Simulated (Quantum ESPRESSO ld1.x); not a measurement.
Input file for ld1.x (Quantum ESPRESSO 7.5):

```
 &input
    atom='Ta',
    iswitch=1,
    rel=1,
    lsd=1,
    dft='PZ',
    config='[Kr] 4d4',
    verbosity='high',
    prefix='ld1',
    max_out_wfc=37,
    file_charge='ld1.rho',
 /
```

Command: `OMP_NUM_THREADS=1 ld1.x < ld1.in > ld1.out`

It prints:

```
     Program LD1 v.7.5 starts

     --------------------------- All-electron run ----------------------------

     scalar relativistic calculation

     atomic number is 73.00
     dft =PZ   lsd =1 sic =0 latt =0  beta=0.20 tr2=1.0E-14
     Exchange-correlation= PZ
                           (   1   1   0   0   0   0   0)
     mesh =2113 r(mesh) = 100.03704 a.u. xmin = -8.00 dx = 0.00800
     1 Ry =  13.60569312 eV, c = 137.03599908

     n l     nl                  e(Ry)          e(Ha)          e(eV)
     1 0     1S 1( 1.00)   -5043.959583457   -2521.979791729 -68626.5662173
     2 0     2S 1( 1.00)    -947.065536244    -473.532768122 -12885.4830535
     2 1     2P 1( 3.00)    -842.177724196    -421.088862098 -11458.4116704
     3 0     3S 1( 1.00)    -289.645011581    -144.822505791  -3940.8211422
     3 1     3P 1( 3.00)    -258.416401704    -129.208200852  -3515.9342595
     4 0     4S 1( 1.00)    -124.711730099     -62.355865049  -1696.7895286
     4 1     4P 1( 3.00)    -113.346571956     -56.673285978  -1542.1586746
     3 2     3D 1( 5.00)    -222.494833674    -111.247416837  -3027.1964284
     4 2     4D 1( 4.00)     -99.485601708     -49.742800854  -1353.5705670
     1 0     1S 2( 1.00)   -5043.946553726   -2521.973276863 -68626.3889388
     2 0     2S 2( 1.00)    -946.769835163    -473.384917582 -12881.4598353
     2 1     2P 2( 3.00)    -841.929568270    -420.964784135 -11455.0353371
     3 0     3S 2( 1.00)    -289.441753098    -144.720876549  -3938.0556696
     3 1     3P 2( 3.00)    -258.201265699    -129.100632850  -3513.0071851
     4 0     4S 2( 1.00)    -123.998999475     -61.999499738  -1687.0923344
     4 1     4P 2( 3.00)    -112.644220568     -56.322110284  -1532.6026971
     3 2     3D 2( 5.00)    -222.224005496    -111.112002748  -3023.5116233
     4 2     4D 2( 0.00)     -98.784871732     -49.392435866  -1344.0366500

     final scf error:  5.4E-15 reached in  24 iterations

     Etot =  -30000.766310 Ry,  -15000.383155 Ha, -408181.219862 eV
     Total magnetization:    4.00 Bohr mag.

     Ekin =   33082.593044 Ry,   16541.296522 Ha,  450111.608673 eV
     Encl =  -70032.422833 Ry,  -35016.211417 Ha, -952839.653729 eV
     Eh   =    7456.162966 Ry,    3728.081483 Ha,  101446.265190 eV
     Exc  =    -507.099486 Ry,    -253.549743 Ha,   -6899.439996 eV

     normalization and overlap integrals

     s(1S/1S) =  1.000000  <r> =   0.0187  <r2> =    0.0005  r(max) =   0.0117
     s(1S/2S) = -0.030996
     s(1S/3S) = -0.013662
     s(1S/4S) = -0.007364
     s(2S/2S) =  1.000000  <r> =   0.0790  <r2> =    0.0074  r(max) =   0.0668
     s(2S/3S) = -0.008703
     s(2S/4S) = -0.004464
     s(2P/2P) =  1.000000  <r> =   0.0706  <r2> =    0.0061  r(max) =   0.0547
     s(2P/3P) = -0.006909
     s(2P/4P) = -0.003440
     s(3S/3S) =  1.000000  <r> =   0.2035  <r2> =    0.0473  r(max) =   0.1889
     s(3S/4S) = -0.003235
     s(3P/3P) =  1.000000  <r> =   0.2031  <r2> =    0.0477  r(max) =   0.1859
     s(3P/4P) = -0.002812
     s(4S/4S) =  1.000000  <r> =   0.4207  <r2> =    0.1988  r(max) =   0.4105
     s(4P/4P) =  1.000000  <r> =   0.4345  <r2> =    0.2134  r(max) =   0.4238
     s(3D/3D) =  1.000000  <r> =   0.1835  <r2> =    0.0393  r(max) =   0.1510
     s(3D/4D) = -0.002139
     s(4D/4D) =  1.000000  <r> =   0.4363  <r2> =    0.2175  r(max) =   0.4171
     s(1S/1S) =  1.000000  <r> =   0.0187  <r2> =    0.0005  r(max) =   0.0117
     s(1S/2S) = -0.031000
     s(1S/3S) = -0.013666
     s(1S/4S) = -0.007359
     s(2S/2S) =  1.000000  <r> =   0.0790  <r2> =    0.0074  r(max) =   0.0668
     s(2S/3S) = -0.008707
     s(2S/4S) = -0.004462
     s(2P/2P) =  1.000000  <r> =   0.0706  <r2> =    0.0061  r(max) =   0.0547
     s(2P/3P) = -0.006912
     s(2P/4P) = -0.003435
     s(3S/3S) =  1.000000  <r> =   0.2034  <r2> =    0.0472  r(max) =   0.1889
     s(3S/4S) = -0.003234
     s(3P/3P) =  1.000000  <r> =   0.2030  <r2> =    0.0477  r(max) =   0.1859
     s(3P/4P) = -0.002809
     s(4S/4S) =  1.000000  <r> =   0.4208  <r2> =    0.1990  r(max) =   0.4105
     s(4P/4P) =  1.000000  <r> =   0.4348  <r2> =    0.2138  r(max) =   0.4238
     s(3D/3D) =  1.000000  <r> =   0.1834  <r2> =    0.0393  r(max) =   0.1510
     s(3D/4D) = -0.002137
     s(4D/4D) =  1.000000  <r> =   0.4368  <r2> =    0.2180  r(max) =   0.4171

     ------------------------ End of All-electron run ------------------------
```

Run on one thread of a shared host, so times are rough (Intel(R) Xeon(R) Processor @ 2.60GHz): 0.53 s of CPU time, 1.9 s wall, 24 iterations on 2113 mesh points.
